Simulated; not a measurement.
Coupled-cluster diagnostics for the cluster PtS2.

Geometry of the singlet (r2SCAN-D4/def2-TZVP):

```xyz
3

Pt    1.210   -0.507    0.247
S    -0.948   -0.132    0.764
S    -0.262    0.639   -1.011
```

In the def2 sets Pt takes a core potential; there is no spin–orbit coupling. Correlated methods freeze 10 core orbitals; core or outer-core shells of Pt are correlated, in sets that lack core-valence functions. No other spin state of charge 0 was run. Another isomer (singlet) lies 0.11 eV lower at PBE0-D4/def2-TZVP; other spin states weren't run for this one.

Estimate the CCSD(T) correlation energy, the shares of MP2 and (T), T1 and the reference's ⟨S²⟩ for: charge 0, singlet, own geometry in def2-TZVPP; and the rough time on 4 threads of Arm Neoverse V2 on a shared host.


| state | basis | correlation (eV) | MP2 share (%) | (T) share (%) | T1 | ⟨S²⟩ (pure) | wall time | remarks |
| --- | --- | --- | --- | --- | --- | --- | --- | --- |
| charge 0, singlet, own geometry | def2-TZVPP | -26.578 | 98.3 | 5.1 | 0.025 | 0.00 (0.00) | 12 s | restricted SCF unstable |
Customary marks for T1 are 0.02 (closed shells), 0.045 (open shells) and about 0.05 (3d metals). T1 exceeds 0.02 in 1 of 1 rows and 0.045 in 0; the higher it lies, the less the single-reference result can be trusted.
